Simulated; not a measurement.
Reactions of CH8ClNOSi2, SMILES `CN([SiH2]O)[SiH2]Cl`.

Program: an electronic-structure code. Geometries: PBE0-D4/def2-TZVP. ΔE: electronic, gas phase. CCSD(T)/CBS is the MP2 limit (def2-TZVPP, def2-QZVPP) plus CCSD(T) − MP2 in def2-TZVPP, frozen cores. This one scheme is used for every species. Functionals use def2-TZVPP. For Mg outer-core shells are correlated without core-valence functions, which leaves a few kJ/mol of doubt a bond. Each species was taken in one conformer, which may not be the lowest. Close contacts that the SMILES don't draw, and that count in the energies: Cl···Al 2.50 Å in `[NH2][Al]1[CH2][CH]1Cl`.

```tsv
reaction	CCSD(T)/CBS(def2) (eV)
`CN([SiH2]O)[SiH2]Cl` + `CB(N)O` → `CNB(C)O` + `O[SiH2]N[SiH2]Cl`	?
`CN([SiH2]O)[SiH2]Cl` + `[NH2][Mg][OH]` → `CN([SiH2]O)[SiH2]O` + `[NH2][Mg][Cl]`	?
`CN([SiH2]O)[SiH2]Cl` + `F[SiH](F)[Si](F)(F)F` → `F[Si](F)(F)[SiH2]Cl` + `CN([SiH2]O)[SiH](F)F`	-0.36
`CN([SiH2]O)[SiH2]Cl` + `N[SiH2][Si](N)(F)F` → `CN([SiH3])[SiH2]Cl` + `N[SiH](O)[Si](N)(F)F`	-0.05
`CN([SiH2]O)[SiH2]Cl` + `N[Si](Cl)(Cl)Cl` → `Cl[SiH2]N[Si](Cl)(Cl)Cl` + `CN[SiH2]O`	0.00
`CN([SiH2]O)[SiH2]Cl` + `BN[SiH3]` → `BN([SiH3])[SiH2]Cl` + `CN[SiH2]O`	0.14
`CN([SiH2]O)[SiH2]Cl` + `[NH2][Al]1[CH2][CH2]1` → `CN([SiH3])[SiH2]O` + `[NH2][Al]1[CH2][CH]1Cl`	1.67
`CN([SiH2]O)[SiH2]Cl` + `N[Si](F)(F)F` → `CN([SiH2]F)[SiH2]Cl` + `N[Si](O)(F)F`	-0.14
`CN([SiH2]O)[SiH2]Cl` + H₂ → `O[SiH3]` + `CN[SiH2]Cl`	0.52
`CN([SiH2]O)[SiH2]Cl` + `[AlH2][NH][SiH3]` → `O[SiH2][NH][AlH2]` + `CN([SiH3])[SiH2]Cl`	?
```

**Question.** Fill in the missing values. (An estimate is asked.)

**Answer.** The program gave: `CN([SiH2]O)[SiH2]Cl` + `CB(N)O` → `CNB(C)O` + `O[SiH2]N[SiH2]Cl`: -0.06 eV; `CN([SiH2]O)[SiH2]Cl` + `[NH2][Mg][OH]` → `CN([SiH2]O)[SiH2]O` + `[NH2][Mg][Cl]`: -0.82 eV; `CN([SiH2]O)[SiH2]Cl` + `[AlH2][NH][SiH3]` → `O[SiH2][NH][AlH2]` + `CN([SiH3])[SiH2]Cl`: -0.05 eV.

Largest T1 diagnostic: 0.013, for `F[SiH](F)[Si](F)(F)F`.

Wall times of runs on species here (2 to 15 atoms): PBE0-D4/def2-TZVPP single point (29 runs), 0.05 to 10 s each on 2 to 4 threads, plus one NVIDIA H100 GPU for 8 of the runs; PBE0-D4/def2-TZVP vibrational analysis (18 runs), 0.15 s to 2.8 min each on 2 to 4 threads. They ran on various AMD EPYC, Arm Neoverse and Intel Xeon processors (where recorded). Some hosts and some GPUs were shared with other jobs. The program was a development build.
